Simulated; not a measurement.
All-electron atom: Mo III in [Ar] 3d10 4s2 4p5.5 4d4 4f0.5 (fractional occupations, a model configuration). Method: scalar-relativistic Kohn-Sham, PBE, spin-unpolarised, spherical densities, finite nucleus; Fermi nuclear charge, rms radius 4.4091 fm; computed with a radial shooting solver on a logarithmic mesh with Libxc functionals.

Normalised radial functions P(r) = r R(r), r in bohr:

r,3p,4s,4f
0.002205,0.0052,0.0697,0.0000
0.002988,0.0090,0.0899,0.0000
0.004083,0.0158,0.1152,0.0000
0.005533,0.0272,0.1438,0.0000
0.007559,0.0472,0.1759,0.0000
0.01024,0.0800,0.2059,0.0000
0.014,0.1349,0.2281,0.0000
0.01897,0.2188,0.2297,0.0000
0.02591,0.3462,0.1945,0.0000
0.03512,0.5140,0.1081,0.0000
0.04798,0.7139,-0.0401,0.0000
0.06502,0.8801,-0.2193,0.0001
0.08883,0.9086,-0.3653,0.0002
0.1204,0.6569,-0.3582,0.0006
0.1645,0.0313,-0.1096,0.0015
0.2229,-0.8063,0.2992,0.0035
0.3045,-1.5068,0.5929,0.0074
0.4127,-1.6400,0.4239,0.0143
0.5638,-1.1911,-0.2304,0.0261
0.7641,-0.5784,-0.8987,0.0443
1.036,-0.1754,-1.1042,0.0717
1.415,-0.0278,-0.7811,0.1126
1.917,-0.0021,-0.3418,0.1712
2.62,-0.0001,-0.0840,0.2567
3.55,0.0000,-0.0110,0.3546
4.85,0.0000,-0.0006,0.4259
6.573,0.0000,0.0000,0.4016
8.98,0.0000,0.0000,0.2410
12.17,0.0000,0.0000,0.0822
16.63,0.0000,0.0000,0.0119

3p: eigenvalue -403.67 eV, 1 radial node at r = 0.167 bohr, <r> = 0.430 bohr, 90 % of the charge inside 0.650 bohr. 4s: eigenvalue -87.681 eV, 3 radial nodes at r = 0.0445, 0.180, 0.513 bohr, <r> = 1.10 bohr, 90 % of the charge inside 1.60 bohr. 4f: eigenvalue -5.626 eV, 0 radial nodes, <r> = 5.90 bohr, 90 % of the charge inside 8.80 bohr.

The run behind this needed 0.12 s on one thread (processor not recorded).
